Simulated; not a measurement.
The gradient vanishes at this geometry of W(O)2(OH)2 (point group C1).

```xyz
7

W      0.4420     0.0997    -0.0079
O      1.8613     0.4143    -0.9625
O      1.4632    -0.4086     1.4467
O     -0.7575    -0.8416    -1.1230
H     -0.7525    -1.7727    -1.3497
O     -0.7330     1.3812     0.7518
H     -1.5236     1.1277     1.2446
```
Charge 0, spin multiplicity 3.

Task: A frequency calculation with PBE0/def2-TZVP with def2 ECPs, unrestricted follows. What does it show?

Result: Minimum. Vibrational wavenumbers (cm⁻¹): 90, 143, 172, 192, 240, 315, 336, 426, 622, 632, 696, 736, 908, 3790, 3914. Another start of this set ends 4.61 kcal/mol lower at this level (same bonds; that end against this one: O–W 1.69/1.88/1.91/1.92 against 1.74/1.85/1.89/1.90 Å; sorted bond angles differing by up to 18°; H–O–W–O torsions 0/19/87/131/134/141° against 29/58/80/81/146/178°, perhaps another electronic state; C1). At this point <S²> = 2.03. Spin–orbit coupling is left out, which matters for heavy atoms. The multiplicity was held at 3; other spin states were not compared, and one may lie lower.
